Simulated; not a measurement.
Job for 3,4-difluoro-2H-oxete (C₃H₂F₂O), SMILES FC1=C(F)OC1, B3LYP-D3(BJ)/def2-SVP.

Input:
```yaml
crystal:
  periodic: [false, false, false]
  atoms:
    - {symbol: F, position_ang: [1.05540818, -1.69375176, -0.00000000]}
    - {symbol: C, position_ang: [0.17830528, -0.69344876, 0.00000000]}
    - {symbol: C, position_ang: [0.18756161, 0.63677344, -0.00000000]}
    - {symbol: F, position_ang: [1.03794067, 1.63622651, -0.00000000]}
    - {symbol: O, position_ang: [-1.17578589, 0.81604481, 0.00000000]}
    - {symbol: C, position_ang: [-1.32633245, -0.62309051, -0.00000000]}
    - {symbol: H, position_ang: [-1.83552956, -0.96601811, 0.89890496]}
    - {symbol: H, position_ang: [-1.83552956, -0.96601810, -0.89890497]}
basis:
  gaussian:
    orbitals: def2-SVP
hamiltonian:
  xc: b3lyp
  dispersion: d3bj
relax: {f_tol: 0.002, max_steps: 200}
```

Output:

```
WARN dft: RAYON_NUM_THREADS=1 ignored (pool sized by the plan → 1); use --threads N
Functional definition: B3LYP
integrals: 0.04 GiB planned
1031 factors; integrals over basis functions are off by at most 2.9e-4 eV
mean field: 0.35 GiB planned
mean field evaluation 1: about -10610.1583 eV, gradient 3.9e1 eV
mean field evaluation 2: about -10609.3092 eV, gradient 4.6e1 eV
mean field evaluation 4: about -10613.2233 eV, gradient 2.1e0 eV
mean field evaluation 8: about -10613.2744 eV, gradient 1.1e-1 eV
mean field evaluation 16: about -10613.2745 eV, gradient 2.3e-5 eV
mean field -10613.27445744 eV, -390.0306423751 hartree, gradient 2.3e-5 eV, S^2 0.000000; 0 other end points of the search recorded, 0 dependent functions left out
the calculation of the forces begins
reference -10613.27462716 eV, -390.0306486122 hartree; 23, 23 occupied and 71, 71 virtual orbitals, 1031 factors
relax step   1: F+E_penalty+E_count = -10613.49800337 eV  Δ(F+E_penalty+E_count) = +0.000e0 eV  max|allowed force component| = 1.174e0 eV/Å  Δτ_max = 0.0000 Å  (29 SCF iters, accepted)
these checks for a lower state are left out or cut short: starts, cluster_reference, orbital_swaps, neighbouring_geometries, increment
integrals: 0.04 GiB planned
1031 factors; integrals over basis functions are off by at most 3.0e-4 eV
mean field: 0.35 GiB planned
mean field -10613.30138287 eV, -390.0316318665 hartree, gradient 1.9e-5 eV, S^2 0.000000; 0 other end points of the search recorded, 0 dependent functions left out
the calculation of the forces begins
reference -10613.30155232 eV, -390.0316380935 hartree; 23, 23 occupied and 71, 71 virtual orbitals, 1031 factors
relax step   2: F+E_penalty+E_count = -10613.52469874 eV  Δ(F+E_penalty+E_count) = -2.670e-2 eV  max|allowed force component| = 5.422e-1 eV/Å  Δτ_max = 0.0136 Å  (31 SCF iters, accepted)
these checks for a lower state are left out or cut short: starts, cluster_reference, orbital_swaps, neighbouring_geometries, increment
integrals: 0.04 GiB planned
1031 factors; integrals over basis functions are off by at most 3.0e-4 eV
mean field: 0.35 GiB planned
mean field evaluation 32: about -10613.3084 eV, gradient 1.9e-5 eV
mean field -10613.30841034 eV, -390.0318901211 hartree, gradient 1.9e-5 eV, S^2 0.000000; 0 other end points of the search recorded, 0 dependent functions left out
the calculation of the forces begins
reference -10613.30857984 eV, -390.0318963502 hartree; 23, 23 occupied and 71, 71 virtual orbitals, 1031 factors
relax step   3: F+E_penalty+E_count = -10613.53176073 eV  Δ(F+E_penalty+E_count) = -7.062e-3 eV  max|allowed force component| = 1.084e-1 eV/Å  Δτ_max = 0.0115 Å  (32 SCF iters, accepted)
these checks for a lower state are left out or cut short: starts, cluster_reference, orbital_swaps, neighbouring_geometries, increment
integrals: 0.04 GiB planned
1031 factors; integrals over basis functions are off by at most 3.0e-4 eV
mean field: 0.35 GiB planned
mean field -10613.30866822 eV, -390.0318995980 hartree, gradient 2.2e-5 eV, S^2 0.000000; 0 other end points of the search recorded, 0 dependent functions left out
the calculation of the forces begins
reference -10613.30883779 eV, -390.0319058298 hartree; 23, 23 occupied and 71, 71 virtual orbitals, 1031 factors
relax step   4: F+E_penalty+E_count = -10613.53203802 eV  Δ(F+E_penalty+E_count) = -2.773e-4 eV  max|allowed force component| = 2.663e-2 eV/Å  Δτ_max = 0.0021 Å  (25 SCF iters, accepted)
these checks for a lower state are left out or cut short: starts, cluster_reference, orbital_swaps, neighbouring_geometries, increment
integrals: 0.04 GiB planned
1031 factors; integrals over basis functions are off by at most 3.0e-4 eV
mean field: 0.35 GiB planned
mean field -10613.30867585 eV, -390.0318998785 hartree, gradient 5.6e-5 eV, S^2 0.000000; 0 other end points of the search recorded, 0 dependent functions left out
the calculation of the forces begins
reference -10613.30884544 eV, -390.0319061107 hartree; 23, 23 occupied and 71, 71 virtual orbitals, 1031 factors
relax step   5: F+E_penalty+E_count = -10613.53205552 eV  Δ(F+E_penalty+E_count) = -1.750e-5 eV  max|allowed force component| = 7.009e-3 eV/Å  Δτ_max = 0.0007 Å  (22 SCF iters, accepted)
these checks for a lower state are left out or cut short: starts, cluster_reference, orbital_swaps, neighbouring_geometries, increment
integrals: 0.04 GiB planned
1031 factors; integrals over basis functions are off by at most 3.0e-4 eV
mean field: 0.35 GiB planned
mean field -10613.30867737 eV, -390.0318999345 hartree, gradient 2.6e-5 eV, S^2 0.000000; 0 other end points of the search recorded, 0 dependent functions left out
the calculation of the forces begins
reference -10613.30884695 eV, -390.0319061662 hartree; 23, 23 occupied and 71, 71 virtual orbitals, 1031 factors
relax step   6: F+E_penalty+E_count = -10613.53205676 eV  Δ(F+E_penalty+E_count) = -1.242e-6 eV  max|allowed force component| = 1.590e-3 eV/Å  Δτ_max = 0.0006 Å  (21 SCF iters, accepted)
integrals: 0.04 GiB planned
1031 factors; integrals over basis functions are off by at most 3.0e-4 eV
mean field: 0.35 GiB planned
mean field evaluation 64: about -10613.3087 eV, gradient 1.1e-3 eV
mean field -10613.30867737 eV, -390.0318999345 hartree, gradient 2.6e-5 eV, S^2 0.000000; 1 other end points of the search recorded, 0 dependent functions left out
the calculation of the forces begins
reference -10613.30884695 eV, -390.0319061662 hartree; 23, 23 occupied and 71, 71 virtual orbitals, 1031 factors
Total energy: -10613.53222633 eV, -390.0401152071 hartree
Atom 0 at     1.066680    -1.699076    -0.000000 Å, force     0.001022     0.000157    -0.000000 eV/Å
Atom 1 at     0.189380    -0.709162     0.000000 Å, force    -0.000800     0.000296     0.000000 eV/Å
Atom 2 at     0.189191     0.628829     0.000000 Å, force    -0.000212    -0.000005     0.000000 eV/Å
Atom 3 at     1.012690     1.637900     0.000000 Å, force     0.000564    -0.000108    -0.000000 eV/Å
Atom 4 at    -1.167206     0.836706    -0.000000 Å, force     0.000701     0.000428     0.000000 eV/Å
Atom 5 at    -1.317933    -0.633115    -0.000000 Å, force    -0.001590    -0.000227     0.000000 eV/Å
Atom 6 at    -1.843382    -0.957682     0.910116 Å, force     0.000158    -0.000271     0.000454 eV/Å
Atom 7 at    -1.843382    -0.957682    -0.910116 Å, force     0.000158    -0.000271    -0.000454 eV/Å
Dipole moment:    -0.223108    -0.239725     0.000000 e Å
```

The run converged.
